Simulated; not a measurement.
The numbers below are computed, except where a source is named.
Hg2+, configuration [Kr] 4d10 4f14 5s2 5p5.5 5d10 6p0.5 (fractional occupations, a model configuration).

Level of theory: scalar-relativistic Kohn-Sham, SCAN, spin-polarised, spherical densities, finite nucleus; open shells are filled with parallel spins first (spin-orbit coupling, left out, can overturn this in heavy ions); meta-GGA in the generalised Kohn-Sham scheme; Fermi nuclear charge, rms radius 5.4648 fm (a radial shooting solver on a logarithmic mesh with Libxc functionals).

Energy parts (hartree):
| part | energy |
|---|---|
| total | -19618.5072 |
| kinetic | 22011.1079 |
| electron-nucleus | -48798.2519 |
| Hartree | 7539.6264 |
| exchange-correlation | -370.9896 |

Orbitals (lengths in bohr, moments of r in powers of bohr; <r^-3> diverges for s and p1/2; r(max) is where P^2 peaks):
orbital  occ.  eigenvalue (hartree)  <r^-3>   r(max)
1s up       1             -3059.775       -  0.01022
1s down     1             -3059.772       -  0.01022
2s up       1             -544.0819       -  0.05910
2s down     1             -544.0800       -  0.05910
2p up       3             -469.2489   26800  0.04906
2p down     3             -469.2461   26800  0.04906
3s up       1             -130.2493       -   0.1665
3s down     1             -130.2473       -   0.1665
3p up       3             -108.5050    6164   0.1662
3p down     3             -108.5025    6164   0.1662
3d up       5             -85.55585   758.0   0.1357
3d down     5             -85.55284   758.0   0.1357
4s up       1             -29.55136       -   0.3758
4s down     1             -29.54744       -   0.3758
4p up       3             -22.38981    1491   0.3956
4p down     3             -22.38644    1491   0.3957
4d up       5             -13.85364   161.5   0.4027
4d down     5             -13.84970   161.5   0.4028
4f up       7              -4.42863   31.71   0.3670
4f down     7              -4.42310   31.73   0.3670
5s up       1              -5.29032       -   0.8268
5s down     1              -5.25473       -   0.8250
5p up       3              -3.36184   259.3   0.9284
5p down   2.5              -3.32670   259.5   0.9281
5d up       5              -1.17988   17.13    1.141
5d down     5              -1.15711   16.97    1.145
6p up     0.5              -0.58072   25.24    2.601

The highest occupied level is 6p up at -15.802 eV. The electron density at the nucleus is 2.499e+06 e/bohr^3 (large components only). Spin moment in Bohr magnetons: 1. Summed over all electrons, <r^2> = 45.01 bohr^2, which gives a Langevin (diamagnetic) susceptibility term of -35.6 x 10^-6 cm^3/mol.

Empty levels of this run are not shown, since the potential may be unsettled where no density lies.

Cost: the run behind this took 0.36 s on one thread (processor not recorded).
